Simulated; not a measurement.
Input:

Input:
```yaml
crystal:
  periodic: [false, false, false]
  atoms:
    - {symbol: B, position_ang: [-0.80708305, 0.11199805, -0.00986697]}
    - {symbol: N, position_ang: [0.83896122, -0.10137015, 0.00499760]}
    - {symbol: H, position_ang: [-1.24112743, -0.59801039, -0.83344377]}
    - {symbol: H, position_ang: [-1.00876300, 1.23434603, -0.29982222]}
    - {symbol: H, position_ang: [-1.23435777, -0.17335502, 1.05168373]}
    - {symbol: H, position_ang: [1.01274246, -1.09041146, 0.26611496]}
    - {symbol: H, position_ang: [1.17765528, 0.53154629, 0.71136307]}
    - {symbol: H, position_ang: [1.17757250, 0.06121528, -0.92304825]}
basis:
  gaussian:
    orbitals: def2-TZVP
hamiltonian:
  xc: b3lyp
  dispersion: d3bj
magnetization: {spin_polarized: true, initial_magnetization: 2}
relax: {f_tol: 0.002, max_steps: 150}
```

Task: What final total energy does it print?

Result: -83.06459 Eh (B3LYP-D3(BJ)/def2-TZVP) for ammonia borane, H₃BNH₃, relaxed in the triplet state (unrestricted, ⟨S²⟩ = 2.003). This is an excited state; the molecule's ground state is a closed-shell singlet. The basis has 98 functions.
